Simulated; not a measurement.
All-electron atom: U15+ in [Xe] 4f14 5d9 (the NIST ground configuration). Calculated with a radial shooting solver on a logarithmic mesh with Libxc functionals: scalar-relativistic Kohn-Sham, PBE, spin-unpolarised, spherical densities, point nucleus.

Normalised radial functions P(r) = r R(r), r in bohr:

r               4p       5p
0.000547    0.0042   0.0021
0.0006267   0.0052   0.0026
0.0007179   0.0064   0.0032
0.000816    0.0079   0.0039
0.0009349   0.0098   0.0049
0.001071    0.0122   0.0061
0.001227    0.0151   0.0076
0.001406    0.0188   0.0094
0.001611    0.0233   0.0117
0.001831    0.0286   0.0143
0.002097    0.0354   0.0177
0.002403    0.0439   0.0220
0.002753    0.0543   0.0272
0.003154    0.0672   0.0336
0.003613    0.0829   0.0415
0.004107    0.1008   0.0504
0.004705    0.1237   0.0619
0.00539     0.1514   0.0758
0.006176    0.1846   0.0924
0.007075    0.2240   0.1121
0.008106    0.2702   0.1352
0.009213    0.3204   0.1603
0.01056     0.3809   0.1905
0.01209     0.4485   0.2242
0.01385     0.5220   0.2607
0.01587     0.5990   0.2989
0.01804     0.6713   0.3347
0.02067     0.7427   0.3698
0.02368     0.8010   0.3981
0.02713     0.8366   0.4147
0.03108     0.8376   0.4135
0.03561     0.7917   0.3884
0.04047     0.6948   0.3375
0.04637     0.5263   0.2504
0.05312     0.2881   0.1284
0.06086    -0.0120  -0.0238
0.06973    -0.3521  -0.1941
0.07989    -0.6941  -0.3619
0.0908     -0.9708  -0.4920
0.104      -1.1582  -0.5698
0.1192     -1.1779  -0.5553
0.1365     -0.9892  -0.4294
0.1564     -0.5862  -0.1944
0.1778     -0.0474   0.0984
0.2037      0.6117   0.4280
0.2334      1.2441   0.6972
0.2674      1.7292   0.8240
0.3063      1.9786   0.7505
0.3509      1.9644   0.4659
0.3989      1.7443   0.0459
0.457       1.3733  -0.4729
0.5236      0.9624  -0.9526
0.5998      0.5979  -1.2887
0.6872      0.3266  -1.4189
0.7873      0.1550  -1.3410
0.8948      0.0667  -1.1247
1.025       0.0231  -0.8225
1.175       0.0066  -0.5268
1.346       0.0015  -0.2931
1.542       0.0003  -0.1399
1.766       0.0000  -0.0562
2.007       0.0000  -0.0199
2.3         0.0000  -0.0053
2.635       0.0000  -0.0011

4p: eigenvalue -1321.0 eV, 2 radial nodes at r = 0.0606, 0.180 bohr, <r> = 0.344 bohr, 90 % of the charge inside 0.497 bohr. 5p: eigenvalue -454.57 eV, 3 radial nodes at r = 0.0597, 0.171, 0.404 bohr, <r> = 0.733 bohr, 90 % of the charge inside 1.04 bohr.

Timing: the calculation behind this needed 0.17 s on one thread (processor not recorded).
